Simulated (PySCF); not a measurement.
H3Cl3Si2, singlet, at a GFN2-xTB geometry; M062X/6-31G, IEF-PCM(toluene) in PySCF.

PySCF was given this input:
```python
from pyscf import gto, scf, dft, solvent

mol = gto.M(
    atom='''
Si    2.27147817   -0.40342840    0.07866731
Si   -0.01752424    0.00311241   -0.00060691
Cl   -0.96462380   -1.15341406   -1.38032149
Cl   -0.44768586    1.93285243   -0.47938434
Cl   -0.93360118   -0.36279027    1.77846072
H     2.53123583   -1.80128009    0.42598990
H     2.90825981    0.44966025    1.08308020
H     2.88563374   -0.12697400   -1.22074881
''',
    basis='6-31g',
    verbose=4,
)

mf = dft.RKS(mol)
mf.xc = 'm062x'
mf = mf.PCM()
mf.with_solvent.method = 'IEF-PCM'
mf.with_solvent.eps = 2.3741
mf.with_solvent.r_probe = 0.5
mf.kernel()
mf.analyze()
```

Output, abridged:

```
PySCF version 2.14.0

[INPUT] verbose = 4
[INPUT] num. atoms = 8
[INPUT] num. electrons = 82
[INPUT] charge = 0
[INPUT] spin (= nelec alpha-beta = 2S) = 0
[INPUT] symmetry False subgroup None
[INPUT] Mole.unit = angstrom
[INPUT] Symbol           X                Y                Z      unit          X                Y                Z       unit  Magmom
[INPUT]  1 Si     2.271478170000  -0.403428400000   0.078667310000 AA    4.292471639228  -0.762369186871   0.148659670856 Bohr   0.0
[INPUT]  2 Si    -0.017524240000   0.003112410000  -0.000606910000 AA   -0.033116014141   0.005881602487  -0.001146893682 Bohr   0.0
[INPUT]  3 Cl    -0.964623800000  -1.153414060000  -1.380321490000 AA   -1.822874795237  -2.179636681623  -2.608429579952 Bohr   0.0
[INPUT]  4 Cl    -0.447685860000   1.932852430000  -0.479384340000 AA   -0.846003665240   3.652561731900  -0.905905111005 Bohr   0.0
[INPUT]  5 Cl    -0.933601180000  -0.362790270000   1.778460720000 AA   -1.764250539771  -0.685574250957   3.360803684097 Bohr   0.0
[INPUT]  6 H      2.531235830000  -1.801280090000   0.425989900000 AA    4.783342475386  -3.403926043732   0.805004242831 Bohr   0.0
[INPUT]  7 H      2.908259810000   0.449660250000   1.083080200000 AA    5.495814539980   0.849734721603   2.046724948939 Bohr   0.0
[INPUT]  8 H      2.885633740000  -0.126974000000  -1.220748810000 AA    5.453057464404  -0.239946084941  -2.306880917789 Bohr   0.0

nuclear repulsion = 517.346049171357
number of shells = 41
number of NR pGTOs = 242
number of NR cGTOs = 71
basis = 6-31g
ecp = {}

******** <class 'pyscf.solvent._attach_solvent.PCMRKS'> ********
method = PCMRKS
initial guess = minao
damping factor = 0
level_shift factor = 0
DIIS = <class 'pyscf.scf.diis.CDIIS'>
diis_start_cycle = 1
diis_space = 8
diis_damp = 0
SCF conv_tol = 1e-09
SCF conv_tol_grad = None
SCF max_cycles = 50
direct_scf = True
direct_scf_tol = 1e-13
XC library pyscf.dft.libxc version 7.1.2
    S. Lehtola, C. Steigemann, M. J. T. Oliveira, and M. A. L. Marques,  SoftwareX 7, 1–5 (2018)
XC functionals = m062x
    Y. Zhao and D. G. Truhlar,  Theor. Chem. Acc. 120, 215 (2008)
    Y. Zhao and D. G. Truhlar,  Theor. Chem. Acc. 120, 215 (2008)
radial grids:
    Treutler-Ahlrichs [JCP 102, 346 (1995); DOI:10.1063/1.469408] (M4) radial grids

becke partition: Becke, JCP 88, 2547 (1988); DOI:10.1063/1.454033
pruning grids: <function nwchem_prune>
grids dens level: 3
symmetrized grids: False
atomic radii adjust function: <function treutler_atomic_radii_adjust>
small_rho_cutoff = 0
******** <class 'pyscf.solvent.pcm.PCM'> (In testing) ********

WARN: PCM is an experimental feature. It is still in testing.
Features and APIs may be changed in the future.

lebedev_order = 29 (302 grids per sphere)
eps = 2.3741
frozen = False
Set gradient conv threshold to 3.16228e-05
Initial guess from minao.
tot grids = 124424
PCM E_diel = -1.56129213946405e-05
Solvent Energy = -1.56129213946405e-05
init E= -1961.7713039704
  HOMO = -0.310552524017091  LUMO = -0.00985115142531279  gap/eV = 8.18250
PCM E_diel = -0.00303608720288271
Solvent Energy = -0.00303608720288271
cycle= 1 E= -1961.0903262216  delta_E= 0.681  |g|= 0.457  |ddm|= 2.72
  HOMO = -0.383055798839235  LUMO = -0.0609925974639751  gap/eV = 8.76379
PCM E_diel = -0.000673719822735358
Solvent Energy = -0.000673719822735358
cycle= 2 E= -1961.12422261937  delta_E= -0.0339  |g|= 0.401  |ddm|=  1.8
  HOMO = -0.376146734181164  LUMO = -0.0119425241922928  gap/eV = 9.91050
PCM E_diel = -0.00125435392320055
Solvent Energy = -0.00125435392320055
cycle= 3 E= -1961.18333339077  delta_E= -0.0591  |g|= 0.012  |ddm|= 0.799
  HOMO = -0.372104024790429  LUMO = -0.00524330318692834  gap/eV = 9.98279
PCM E_diel = -0.00123686583683742
Solvent Energy = -0.00123686583683742
cycle= 4 E= -1961.18340820406  delta_E= -7.48e-05  |g|= 0.0042  |ddm|= 0.0468
  HOMO = -0.373305931457176  LUMO = -0.00601880928705301  gap/eV = 9.99439
PCM E_diel = -0.00124080730898977
Solvent Energy = -0.00124080730898977
cycle= 5 E= -1961.18341677442  delta_E= -8.57e-06  |g|= 0.00066  |ddm|= 0.0124
  HOMO = -0.373266199036369  LUMO = -0.00592482176816711  gap/eV = 9.99587
PCM E_diel = -0.00123872448681518
Solvent Energy = -0.00123872448681518
cycle= 6 E= -1961.18341710198  delta_E= -3.28e-07  |g|= 0.000136  |ddm|= 0.00288
  HOMO = -0.373246023958362  LUMO = -0.00590315593279267  gap/eV = 9.99591
PCM E_diel = -0.00123890802765223
Solvent Energy = -0.00123890802765223
cycle= 7 E= -1961.18341711436  delta_E= -1.24e-08  |g|= 3.84e-05  |ddm|= 0.000509
  HOMO = -0.373249834462905  LUMO = -0.00590284538339714  gap/eV = 9.99602
PCM E_diel = -0.00123878023198893
Solvent Energy = -0.00123878023198893
cycle= 8 E= -1961.18341711544  delta_E= -1.08e-09  |g|= 4.04e-06  |ddm|= 0.000171
  HOMO = -0.373249377255193  LUMO = -0.00590233001419471  gap/eV = 9.99602
PCM E_diel = -0.00123875895567975
Solvent Energy = -0.00123875895567975
cycle= 9 E= -1961.18341711546  delta_E= -2e-11  |g|= 8.72e-07  |ddm|= 2.35e-05
  HOMO = -0.373249427406991  LUMO = -0.00590239860796715  gap/eV = 9.99602
PCM E_diel = -0.0012387578591562
Solvent Energy = -0.0012387578591562
Extra cycle  E= -1961.18341711546  delta_E= -4.55e-13  |g|= 6e-07  |ddm|= 3.12e-06
converged SCF energy = -1961.18341711546
**** SCF Summaries ****
Total Energy =                       -1961.183417115460088
Nuclear Repulsion Energy =             517.346049171357095
One-electron Energy =                -3740.563465860878750
Two-electron Energy =                 1262.035238331920482
Two-electron Coulomb Energy =         1389.824426352276760
DFT Exchange-Correlation Energy =     -127.789188020356278
HOMO-LUMO gap [eV] =                     9.996021803950297
**** MO energy ****
MO #1   energy= -102.666691980381  occ= 2
MO #2   energy= -102.666664852147  occ= 2
MO #3   energy= -102.666653746717  occ= 2
MO #4   energy= -67.1470312896453  occ= 2
MO #5   energy= -67.0339369791418  occ= 2
MO #6   energy= -9.83598611643074  occ= 2
MO #7   energy= -9.83595591866793  occ= 2
MO #8   energy= -9.83594307843327  occ= 2
MO #9   energy= -7.55712031378126  occ= 2
MO #10  energy= -7.55709938894052  occ= 2
MO #11  energy= -7.55709402075949  occ= 2
MO #12  energy= -7.55022673813322  occ= 2
MO #13  energy= -7.55020356667822  occ= 2
MO #14  energy= -7.55019606071116  occ= 2
MO #15  energy= -7.55011826233016  occ= 2
MO #16  energy= -7.55009560982318  occ= 2
MO #17  energy= -7.550088523215    occ= 2
MO #18  energy= -5.703091654534    occ= 2
MO #19  energy= -5.59455383508574  occ= 2
MO #20  energy= -4.01000447619818  occ= 2
MO #21  energy= -4.01000317480771  occ= 2
MO #22  energy= -4.00701708814237  occ= 2
MO #23  energy= -3.90157598945299  occ= 2
MO #24  energy= -3.90086667514457  occ= 2
MO #25  energy= -3.90086617094335  occ= 2
MO #26  energy= -1.00986096909049  occ= 2
MO #27  energy= -0.955691941432739 occ= 2
MO #28  energy= -0.95568574213408  occ= 2
MO #29  energy= -0.682833391793761 occ= 2
MO #30  energy= -0.613211020851705 occ= 2
MO #31  energy= -0.509859781450778 occ= 2
MO #32  energy= -0.509857319712412 occ= 2
MO #33  energy= -0.490195068900333 occ= 2
MO #34  energy= -0.442622734210452 occ= 2
MO #35  energy= -0.442616703161624 occ= 2
MO #36  energy= -0.4309686996198   occ= 2
MO #37  energy= -0.430960383982922 occ= 2
MO #38  energy= -0.409062492205706 occ= 2
MO #39  energy= -0.409055155342402 occ= 2
MO #40  energy= -0.399175042687818 occ= 2
MO #41  energy= -0.373249427406991 occ= 2
MO #42  energy= -0.00590239860796715 occ= 0
MO #43  energy= 0.00259348305352676 occ= 0
MO #44  energy= 0.00260508889872305 occ= 0
MO #45  energy= 0.0560561249068665 occ= 0
MO #46  energy= 0.105303802769171  occ= 0
MO #47  energy= 0.105321543708564  occ= 0
MO #48  energy= 0.130790451331131  occ= 0
MO #49  energy= 0.167936667634147  occ= 0
 ** Mulliken pop on meta-lowdin orthogonal AOs  **
 ** Mulliken pop  **
 ** Mulliken atomic charges  **
charge of    0Si =      0.15160
charge of    1Si =      0.63127
charge of    2Cl =     -0.24261
charge of    3Cl =     -0.24263
charge of    4Cl =     -0.24260
charge of    5H =     -0.01834
charge of    6H =     -0.01831
charge of    7H =     -0.01837
Dipole moment(X, Y, Z, Debye):  3.48435, -0.61881,  0.12163
```
